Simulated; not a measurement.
Values are calculated unless marked as measured or tabulated.
The dubnium ion Db3+, configuration [Rn] 5f14 6d2.

Code: a radial shooting solver on a logarithmic mesh with Libxc functionals. Model: scalar-relativistic Kohn-Sham, BP86, spin-polarised, spherical densities, finite nucleus; open shells are filled with parallel spins first (spin-orbit coupling, left out, can overturn this in heavy ions); Fermi nuclear charge, rms radius 5.96 fm (estimated from 0.836 A^(1/3) + 0.57 fm).

Energy parts (eV):
part                       energy
total                 -1073486.47
kinetic                1351107.88
electron-nucleus      -2795833.33
Hartree                 387727.94
exchange-correlation    -16488.97

Orbitals (lengths in bohr, moments of r in powers of bohr; <r^-3> diverges for s and p1/2):
| orbital | occ. | eigenvalue (eV) | <r^-3> |
|---|---|---|---|
| 1s down | 1 | -161670.6 | - |
| 1s up | 1 | -161670.6 | - |
| 2s up | 1 | -31929.15 | - |
| 2s down | 1 | -31929.10 | - |
| 2p up | 3 | -25032.78 | 85380 |
| 2p down | 3 | -25032.74 | 85390 |
| 3s up | 1 | -8412.485 | - |
| 3s down | 1 | -8412.476 | - |
| 3p up | 3 | -6552.091 | 21850 |
| 3p down | 3 | -6552.082 | 21850 |
| 3d up | 5 | -5261.140 | 2103 |
| 3d down | 5 | -5261.115 | 2102 |
| 4s up | 1 | -2326.454 | - |
| 4s down | 1 | -2326.422 | - |
| 4p up | 3 | -1722.480 | 6149 |
| 4p down | 3 | -1722.451 | 6149 |
| 4d up | 5 | -1230.460 | 552.7 |
| 4d down | 5 | -1230.425 | 552.7 |
| 4f up | 7 | -749.4128 | 128.8 |
| 4f down | 7 | -749.3811 | 128.8 |
| 5s up | 1 | -578.1540 | - |
| 5s down | 1 | -578.0753 | - |
| 5p up | 3 | -381.3934 | 1657 |
| 5p down | 3 | -381.3294 | 1657 |
| 5d up | 5 | -208.5409 | 127.3 |
| 5d down | 5 | -208.4798 | 127.3 |
| 6s up | 1 | -111.2464 | - |
| 6s down | 1 | -110.7726 | - |
| 6p up | 3 | -64.3105 | 267.9 |
| 6p down | 3 | -63.3170 | 273.7 |
| 5f up | 7 | -50.8223 | 18.02 |
| 5f down | 7 | -50.5719 | 18.16 |
| 6d up | 2 | -28.1165 | 10.74 |
| 6d down | 0 | -26.5774 | 10.95 |

The highest occupied level is 6d up at -28.116 eV. The density falls to 0.001 e/bohr^3 at r = 3.57 bohr. Summed over all electrons, <r^2> = 50.18 bohr^2, which gives a Langevin (diamagnetic) susceptibility term of -39.7 x 10^-6 cm^3/mol.

Cost: the calculation behind this took 0.39 s (wall time) on one thread (processor not recorded).
